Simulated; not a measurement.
# Relaxing a trial structure of C2HPSi

The starting geometry of this gas-phase singlet was optimised with GFN2-xTB.

```xyz
5

C     0.6378   -3.2685   -0.8912
C     0.8200   -2.8773    0.4061
P     0.9247   -2.4374    1.9103
Si   -1.0082   -3.5597   -1.5509
H     1.5287   -3.3865   -1.5024
```

**Question.** Where would you expect an optimisation with PBE0-D3(BJ)/def2-SVP to take it?

**Answer.** New bonds form, giving a structure given below by its coordinates. Distances that change by over a tenth: C1–Si4 (1.80 → 2.02 Å), C2–P3 (1.57 → 1.74 Å). Contacts that close: C2–Si4 (2.76 → 1.97 Å), P3–Si4 (4.12 → 2.19 Å).

The energy falls by 0.55 eV over 29 steps:

```json
{"step": "1", "E − E(last) (eV)": "0.555"}
{"step": "4", "E − E(last) (eV)": "0.494"}
{"step": "7", "E − E(last) (eV)": "0.479"}
{"step": "10", "E − E(last) (eV)": "0.292"}
{"step": "13", "E − E(last) (eV)": "0.138"}
{"step": "17", "E − E(last) (eV)": "0.075"}
{"step": "20", "E − E(last) (eV)": "0.056"}
{"step": "23", "E − E(last) (eV)": "0.008"}
{"step": "26", "E − E(last) (eV)": "0.000"}
{"step": "29", "E − E(last) (eV)": "0.000"}
```

Final geometry (Å):

```xyz
5

C     1.0875   -3.2951   -1.0330
C     1.0430   -2.9315    0.1956
P     0.0042   -2.5719    1.5501
Si   -0.8253   -3.1825   -0.3865
H     1.5936   -3.5484   -1.9543
```

The end wasn't checked by frequencies. Run with an electronic-structure code, 41 s on 1 thread of Intel(R) Xeon(R) 6975P-C (Granite Rapids), with other jobs on the host.
